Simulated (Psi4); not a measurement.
C₂H₈N₂, charge -1, quartet, at the geometry of the source list (a state made from the parent by changing its charge; the spin is typed, not shown lowest) (a gas-phase anion, which may not be bound at this level).

Input for Psi4:
```
memory 2 GB

molecule mol {
-1 4
N     1.819500    0.328300   -0.228500
C     0.588700    0.066600    0.496300
C    -0.529300   -0.287200   -0.484300
N    -1.745000   -0.605000    0.243500
H     2.576000    0.527300    0.415600
H     1.706800    1.135100   -0.834500
H     0.256200    0.916000    1.120300
H     0.757800   -0.785600    1.157900
H    -0.231400   -1.171200   -1.052100
H    -0.649700    0.546800   -1.199400
H    -2.481900   -0.877200   -0.396700
H    -2.067500    0.206100    0.762000
}

set {
  basis cc-pvdz
  reference uhf
}

energy('mp2')
print_variables()
```

Q: What does this run give for the nuclear repulsion energy, MP2 correlation energy, total energy, SCF-reference <S^2>, number of basis functions?

A: 
| Item | Result |
|---|---|
| nuclear repulsion energy | 132.4375 Eh |
| MP2 correlation energy | -0.6981 Eh |
| total energy | -189.544930 Ha |
| SCF-reference <S^2> | 3.785 |
| number of basis functions | 96 |

A gas-phase anion may not be bound at this level; its values then depend on the basis.

These values belong to the state on which the SCF converged, which isn't shown to be the lowest.
